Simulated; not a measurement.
`C[BH][InH2]` + dimethylamine → `CBN(C)C` + `[InH3]`  (cleavage of the B–In bond)

Program: an electronic-structure code. Geometries: PBE0-D4/def2-TZVP. ΔE: electronic, gas phase. CCSD(T)/CBS is the MP2 limit (def2-TZVPP, def2-QZVPP) plus CCSD(T) − MP2 in def2-TZVPP, frozen cores. DFT in def2-TZVPP. Elements past krypton have def2 core potentials. For In outer-core shells are correlated without core-valence functions, which leaves a few kJ/mol of doubt a bond. One conformer a species, not always the lowest.

(1) Is it downhill or uphill in electronic energy at CCSD(T)/CBS, and by how much? (Estimate.)

(2) What do these levels give: revPBE-D4, PBE, PBE0, BHLYP, HF/def2-SVP, MP2/def2-SVP? (Best estimate.)

Largest T1 diagnostic among the species: 0.014.

## Answers

(1) Computed: Downhill: ΔE = -38.7 kcal/mol.

(2) Computed: revPBE-D4 -38.8, PBE -37.6, PBE0 -38.1, BHLYP -39.5, HF/def2-SVP -40.2, MP2/def2-SVP -45.6 kcal/mol.

The D4 term adds −1.5 kcal/mol with B3LYP and −0.8 kcal/mol with PBE0; it sums over pairs of atoms, weighted by their polarisabilities, and B3LYP, whose exchange is more repulsive, gets the larger term. In def2-TZVPP, CCSD(T) changes the Hartree–Fock value by −1.5 kcal/mol (the triples alone add −0.7 kcal/mol) and MP2 changes it by −1.9 kcal/mol. From BLYP to BHLYP (50 % exact exchange), in def2-TZVPP and without D4, ΔE moves by −1.9 kcal/mol.

B3LYP here is the variant with VWN-RPA as its local correlation; programs differ in this.

Wall times of runs on species here (4 to 15 atoms): revPBE-D4/def2-TZVPP single point (4 runs), 0.95 to 4.3 s each on 2 threads; PBE0-D4/def2-TZVP vibrational analysis (4 runs), 30 s to 2.1 min each on 2 threads, plus one NVIDIA H100 GPU for one of the runs. The processor was Arm Neoverse V2 (where recorded). Some hosts and some GPUs were shared with other jobs. The program was a development build.
